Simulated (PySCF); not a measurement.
## Pauling's electronegativity from computed bond energies: partners of At

PBE0 in PySCF with def2-SVP on every atom (core potentials on Rb, Cs, At), for the lowest determinant that a PBE0 search found; no spin–orbit coupling. De of At2 is 1.70 eV.

| B | De(B₂) (eV) | De(AtB) (eV) |
| --- | --- | --- |
| Rb | 0.45 | 3.13 |
| K | 0.52 | 3.13 |
| Cs | 0.40 | 3.26 |
| F | 1.57 | 2.53 |

**Question.** With Δ = De(AtB) − [De(At₂) + De(B₂)]/2, give Δ and the electronegativity difference √(Δ/eV).

**Answer.** 

```json
{"B": "Rb", "Δ (eV)": "2.06", "√Δ": "1.43"}
{"B": "K", "Δ (eV)": "2.02", "√Δ": "1.42"}
{"B": "Cs", "Δ (eV)": "2.21", "√Δ": "1.49"}
{"B": "F", "Δ (eV)": "0.90", "√Δ": "0.95"}
```

The rule was made for single bonds and measured bond energies; here it is fed with computed well depths. With the arithmetic mean Δ turns negative when the two homonuclear bonds differ much, as for alkali hydrides.

Closed-shell solutions of metal pairs were not tested for spin polarisation, which can lower them a little. Weak bonds: Cs2, Rb2. Basis-set superposition, not corrected here, can be much of De in a small basis, most of all at correlated wavefunction levels. Functionals without a dispersion term scatter widely for such bonds, and LDA overbinds them. Spin–orbit coupling is left out, which matters for elements this heavy, above all for dissociation energies.
